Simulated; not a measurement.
Eu V, configuration [Xe] 4f5. Method: scalar-relativistic Kohn-Sham, r2SCAN, spin-polarised, spherical densities, finite nucleus; open shells are filled with parallel spins first (spin-orbit coupling, left out, can overturn this in heavy ions); meta-GGA in the generalised Kohn-Sham scheme; Fermi nuclear charge, rms radius 5.1115 fm; computed with a radial shooting solver on a logarithmic mesh with Libxc functionals.

Normalised radial functions P(r) = r R(r), r in bohr:

r	4f down
0.0009127	0.0000
0.001384	0.0000
0.002097	0.0000
0.003179	0.0000
0.004819	0.0000
0.007247	0.0000
0.01099	0.0000
0.01665	0.0002
0.02525	0.0008
0.03827	0.0036
0.05755	0.0140
0.08724	0.0498
0.1322	0.1514
0.2005	0.3765
0.3039	0.7264
0.457	1.0376
0.6927	1.0637
1.05	0.7755
1.592	0.4076
2.413	0.1351
3.629	0.0228

4f down (empty): eigenvalue -49.040 eV, 0 radial nodes, <r> = 0.839 bohr, 90 % of the charge inside 1.41 bohr.

Timing: the run behind this took 0.2 s of wall time on one thread (processor not recorded).
